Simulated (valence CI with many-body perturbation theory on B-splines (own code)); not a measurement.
E1 line list for Lr²²⁺

Computed by relativistic CI+MBPT: three valence electrons over a frozen Dirac-Fock core [Xe] 4f14 5d10, radial functions for each j: 8 s, 8 p, 9 d, 9 f, 6 g, 3 h, 2 i, with the one-electron correlation potential Σ1 (screened to all orders), the two-electron term Σ2, the three-electron term Σ3, Breit, model QED; selected single and double excitations, second order for the rest (own B-spline code, finite nucleus).

No measured spectrum was set against this ion. As an estimate, terms of the open shell hold to a few per cent of their energy, and close levels can change places; configurations with another count of f electrons can be misplaced by thousands of cm⁻¹. Core correlation moves these levels by up to 12000 cm⁻¹, and in measured spectra 5 to 20 % of such shifts remained as error; rates that hang on mixing are uncertain with them.

Lines 51 to 100 of 224 in falling wavelength, among levels below 38.039 eV, chosen from the strongest by gf and those to the six lowest levels. Wavelengths and rates use the calculated energies, so an error of 3000 cm⁻¹ moves a line at 102.2 nm by 3.1 % and its rate by three times that or more. Electric multipoles are in the length gauge, E1 and E2 with the static RPA response of the core. Weak lines are less certain than strong ones. Lines between different terms over intervals too small for the method are left out, as are lines whose strength nearly cancels. The highest levels of a list are the least certain.

Levels are named by their leading jj configuration (3d3/2^4 stands for four electrons in 3d with j = 3/2), which in mixed levels can hold well under half, so a name can repeat and another be missing. Letters in brackets count levels of one name in rising energy.

| λ vac (nm) | Upper | Lower | A (s⁻¹) | S (a.u.) |
| --- | --- | --- | --- | --- |
| 102.2 | (5f5/2 6s 6p1/2) J=3/2 | (6s^2 6p1/2) J=1/2 | 1.19e+06 | 2.51e-03 |
| 101.8 | (5f5/2 5f7/2 6s) J=7/2 [b] | (5f7/2 6s^2) J=7/2 | 2.41e+05 | 1.00e-03 |
| 100.9 | (5f5/2 5f7/2^2) J=5/2 [a] | (5f7/2^2 6s) J=5/2 | 7.57e+05 | 2.30e-03 |
| 100.8 | (5f5/2^3) J=9/2 | (5f5/2^2 6s) J=9/2 | 1.02e+05 | 5.18e-04 |
| 99.73 | (5f5/2^2 5f7/2) J=11/2 [a] | (5f5/2 5f7/2 6s) J=11/2 [a] | 5.00e+04 | 2.93e-04 |
| 99.64 | (6s^2 6p1/2) J=1/2 | (5f5/2^2 6s) J=3/2 | 1.10e+05 | 1.07e-04 |
| 99.55 | (5f5/2^2 5f7/2) J=3/2 [b] | (5f5/2 5f7/2 6s) J=3/2 [b] | 1.27e+05 | 2.47e-04 |
| 99.25 | (5f5/2 5f7/2^2) J=3/2 [b] | (5f7/2^2 6s) J=3/2 | 1.08e+05 | 2.08e-04 |
| 99.24 | (5f5/2 5f7/2^2) J=11/2 [a] | (5f7/2^2 6s) J=11/2 | 3.68e+05 | 2.13e-03 |
| 99.17 | (5f5/2^2 5f7/2) J=9/2 [a] | (5f5/2 5f7/2 6s) J=9/2 [b] | 2.91e+05 | 1.40e-03 |
| 99.09 | (5f5/2^2 5f7/2) J=5/2 [b] | (5f5/2 5f7/2 6s) J=3/2 [b] | 2.34e+05 | 6.74e-04 |
| 99.07 | (5f5/2^2 6s) J=5/2 | (5f5/2 6s^2) J=5/2 | 2.54e+05 | 7.30e-04 |
| 96.48 | (5f5/2^2 5f7/2) J=5/2 [a] | (5f5/2 5f7/2 6s) J=7/2 [b] | 1.70e+05 | 4.53e-04 |
| 94.89 | (5f5/2^2 5f7/2) J=3/2 [a] | (5f5/2 5f7/2 6s) J=5/2 [a] | 2.72e+05 | 4.58e-04 |
| 94.80 | (5f5/2^2 5f7/2) J=7/2 [a] | (5f5/2 5f7/2 6s) J=7/2 [b] | 1.00e+05 | 3.37e-04 |
| 94.76 | (5f5/2^2 5f7/2) J=5/2 [a] | (5f5/2 5f7/2 6s) J=5/2 [a] | 6.73e+04 | 1.69e-04 |
| 94.13 | (5f5/2 5f7/2^2) J=5/2 [b] | (5f7/2^2 6s) J=3/2 | 2.76e+05 | 6.83e-04 |
| 93.74 | (5f5/2^3) J=9/2 | (5f5/2^2 6s) J=7/2 | 7.98e+04 | 3.24e-04 |
| 93.70 | (5f5/2^2 5f7/2) J=11/2 [b] | (5f5/2 5f7/2 6s) J=11/2 [b] | 1.12e+06 | 5.48e-03 |
| 93.14 | (5f5/2 5f7/2^2) J=11/2 [a] | (5f7/2^2 6s) J=13/2 | 3.24e+05 | 1.55e-03 |
| 93.13 | (5f5/2^2 5f7/2) J=7/2 [a] | (5f5/2 5f7/2 6s) J=5/2 [a] | 6.12e+05 | 1.95e-03 |
| 93.05 | (5f5/2 5f7/2^2) J=9/2 [a] | (5f7/2^2 6s) J=9/2 | 3.22e+05 | 1.28e-03 |
| 92.43 | (5f5/2^2 5f7/2) J=9/2 [a] | (5f5/2 5f7/2 6s) J=7/2 [a] | 1.07e+05 | 4.17e-04 |
| 91.79 | (5f5/2^3) J=3/2 | (5f5/2^2 6s) J=5/2 | 2.19e+06 | 3.34e-03 |
| 91.66 | (5f5/2^2 5f7/2) J=3/2 [b] | (5f5/2 5f7/2 6s) J=5/2 [b] | 3.86e+05 | 5.87e-04 |
| 91.65 | (5f5/2^2 5f7/2) J=7/2 [a] | (5f5/2 5f7/2 6s) J=9/2 [b] | 4.89e+04 | 1.49e-04 |
| 91.62 | (5f5/2^2 5f7/2) J=15/2 | (5f5/2 5f7/2 6s) J=13/2 | 4.26e+04 | 2.59e-04 |
| 91.54 | (5f5/2 5f7/2^2) J=5/2 [a] | (5f7/2^2 6s) J=7/2 | 7.64e+04 | 1.73e-04 |
| 91.51 | (5f5/2^2 5f7/2) J=3/2 [b] | (5f5/2 5f7/2 6s) J=3/2 [a] | 3.95e+05 | 5.97e-04 |
| 91.29 | (5f5/2 5f7/2^2) J=3/2 [a] | (5f5/2 5f7/2 6s) J=1/2 | 1.31e+06 | 1.97e-03 |
| 91.27 | (5f5/2^2 5f7/2) J=5/2 [b] | (5f5/2 5f7/2 6s) J=5/2 [b] | 5.52e+05 | 1.24e-03 |
| 91.12 | (5f5/2^2 5f7/2) J=5/2 [b] | (5f5/2 5f7/2 6s) J=3/2 [a] | 5.42e+05 | 1.22e-03 |
| 90.56 | (5f5/2 5f7/2 6s) J=5/2 [b] | (5f7/2 6s^2) J=7/2 | 1.27e+05 | 2.80e-04 |
| 90.12 | (5f5/2 5f7/2^2) J=13/2 [a] | (5f5/2 5f7/2 6s) J=11/2 [b] | 1.88e+05 | 9.50e-04 |
| 89.59 | (5f5/2 5f7/2^2) J=9/2 [b] | (5f7/2^2 6s) J=11/2 | 1.29e+05 | 4.57e-04 |
| 89.47 | (5f5/2 5f7/2^2) J=11/2 [a] | (5f7/2^2 6s) J=9/2 | 3.19e+04 | 1.35e-04 |
| 88.19 | (5f5/2 5f7/2^2) J=11/2 [b] | (5f7/2^2 6s) J=11/2 | 8.56e+04 | 3.48e-04 |
| 87.67 | (5f5/2 5f7/2^2) J=7/2 [b] | (5f7/2^2 6s) J=7/2 | 6.10e+04 | 1.62e-04 |
| 87.25 | (5f5/2^2 5f7/2) J=5/2 [a] | (5f5/2 5f7/2 6s) J=7/2 [a] | 3.64e+05 | 7.15e-04 |
| 87.13 | (5f5/2^3) J=3/2 | (5f5/2^2 6s) J=3/2 | 8.06e+05 | 1.05e-03 |
| 86.24 | (5f5/2 5f7/2^2) J=5/2 [b] | (5f7/2^2 6s) J=5/2 | 5.09e+05 | 9.67e-04 |
| 85.87 | (5f5/2^2 5f7/2) J=7/2 [a] | (5f5/2 5f7/2 6s) J=7/2 [a] | 3.16e+05 | 7.91e-04 |
| 85.40 | (5f5/2^2 5f7/2) J=13/2 | (5f5/2 5f7/2 6s) J=11/2 [a] | 3.44e+04 | 1.48e-04 |
| 85.19 | (5f5/2 5f7/2^2) J=13/2 [b] | (5f7/2^2 6s) J=11/2 | 1.12e+06 | 4.79e-03 |
| 84.93 | (5f5/2^2 5f7/2) J=11/2 [b] | (5f5/2 5f7/2 6s) J=13/2 | 1.19e+06 | 4.31e-03 |
| 83.67 | (5f5/2 5f7/2^2) J=3/2 [a] | (5f5/2 5f7/2 6s) J=3/2 [b] | 7.30e+05 | 8.44e-04 |
| 83.35 | (5f5/2 5f7/2^2) J=11/2 [b] | (5f7/2^2 6s) J=13/2 | 9.42e+04 | 3.23e-04 |
| 82.62 | (5f5/2 5f7/2^2) J=1/2 | (5f5/2 5f7/2 6s) J=1/2 | 5.79e+05 | 3.22e-04 |
| 82.11 | (5f5/2^2 5f7/2) J=5/2 [b] | (5f5/2 5f7/2 6s) J=7/2 [b] | 3.76e+05 | 6.17e-04 |
| 81.98 | (5f5/2 5f7/2^2) J=13/2 [a] | (5f5/2 5f7/2 6s) J=13/2 | 3.33e+04 | 1.27e-04 |

The calculation behind this took 3 min of wall time on one thread of Arm Neoverse V1. The host was shared with other jobs.
